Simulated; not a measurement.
Reactions of `[AlH2][Se][SiH3]`.

Program: an electronic-structure code. Geometries: PBE0-D4/def2-TZVP. ΔE: electronic, gas phase. CCSD(T)/CBS adds triple-zeta CCSD(T) − MP2 to the extrapolated MP2 energy (def2 sets, frozen cores). This one scheme is used for every species. Functionals use def2-TZVPP. Elements past krypton have def2 core potentials. For Ga, Se, Sn outer-core shells are correlated without core-valence functions, which leaves a few kJ/mol of doubt a bond. Scalar relativity is left out up to krypton. Each species was taken in one conformer, which may not be the lowest.

| reaction | CCSD(T)/CBS(def2) (kJ/mol) |
| --- | --- |
| `[AlH2][Se][SiH3]` + `CC[N](C)[GaH][Cl]` → `[SiH3][Se][GaH][Cl]` + `CC[N](C)[AlH2]` | -17 |
| `[AlH2][Se][SiH3]` + ethane → `CC[Se][SiH3]` + `[AlH3]` | 182 |
| `[AlH2][Se][SiH3]` + `N=C[SeH]` → `[AlH2]/[N]=C\[SeH]` + `[SiH3][SeH]` | ? |
| `[AlH2][Se][SiH3]` + `N[SiH3]` → `N[SiH2][Se][SiH3]` + `[AlH3]` | ? |
| `[AlH2][Se][SiH3]` + `[OH][SnH2][OH]` → `[OH][SnH2][O][SiH3]` + `[AlH2][SeH]` | -39 |
| `[AlH2][Se][SiH3]` + `BN` → `B[NH][AlH2]` + `[SiH3][SeH]` | 53 |
| `[AlH2][Se][SiH3]` + `N=CO` → `N=C[O][AlH2]` + `[SiH3][SeH]` | ? |
| `[AlH2][Se][SiH3]` + `OB(S)Cl` → `[SiH3]OB(S)Cl` + `[AlH2][SeH]` | -18 |
| `[AlH2][Se][SiH3]` + `BOCF` → `FCOB[SiH3]` + `[AlH2][SeH]` | 91 |
| `[AlH2][Se][SiH3]` + `C[SiH3]` → `[SiH3]C[Se][SiH3]` + `[AlH3]` | 189 |

Fill in the missing values. (Best estimate.)

The calculation gave: `[AlH2][Se][SiH3]` + `N=C[SeH]` → `[AlH2]/[N]=C\[SeH]` + `[SiH3][SeH]`: +37.4 kJ/mol; `[AlH2][Se][SiH3]` + `N[SiH3]` → `N[SiH2][Se][SiH3]` + `[AlH3]`: +57.4 kJ/mol; `[AlH2][Se][SiH3]` + `N=CO` → `N=C[O][AlH2]` + `[SiH3][SeH]`: +13.6 kJ/mol.

Largest T1 diagnostic: 0.015, for `N=C[O][AlH2]`.

Wall-clock times of runs on species here (4 to 15 atoms): PBE0-D4/def2-TZVPP single point (25 runs), 0.35 to 11 s each on 2 to 4 threads, plus one NVIDIA H100 GPU for one of the runs; PBE0-D4/def2-TZVP vibrational analysis (22 runs), 6 s to 3.2 min each on 2 to 4 threads, plus one NVIDIA H100 GPU for one of the runs. They ran on various AMD EPYC and Arm Neoverse processors (where recorded). Some hosts and some GPUs were shared, and the program was a development build.
